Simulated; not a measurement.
Exchange energies: the exact (Fock) value of the Kohn-Sham orbitals and density-functional approximations, as 100 (|E| - |E exact|)/|E exact|, negative where the magnitude is too small. Species: Cd47+ 1s1; Ce25+ [Ar] 3d10 4s2 4p3; Th4+ [Rn]; Ga+ [Ar] 3d10 4s2; Re+ [Xe] 4f14 5d5 6s1. All-electron calculation, non-relativistic Kohn-Sham, exchange-only LDA, spin-polarised, spherical densities, point nucleus. Program: a radial shooting solver on a logarithmic mesh with Libxc functionals. Every spin shell is full or empty, so the densities are truly spherical. Functionals are evaluated on that one density, not self-consistently.

functional          Cd47+     Ce25+      Th4+       Ga+       Re+
exact (hartree)  -14.9825  -173.509  -414.569  -73.0515  -309.662
LDA                -14.22     -5.12     -3.66     -5.61     -3.81
PBEsol              -6.33     -2.38     -1.76     -2.37     -1.74
revPBE              -0.63     -0.29     -0.30     +0.09     -0.15
OPTX                -0.61     +1.20     +1.98     +1.01     +1.93
AM05               -11.02     -4.70     -3.48     -5.10     -3.60
B86b                -1.14     -0.03     -0.05     +0.39     +0.12
MS2                 0.00     -0.61     -0.71     -0.13     -0.57
TASK                0.00     -2.25     -1.77     -2.43     -1.80

Cost: 5 timed runs behind this took 0.04 to 0.26 s of wall time each (median 0.16 s), on one thread (processor not recorded).
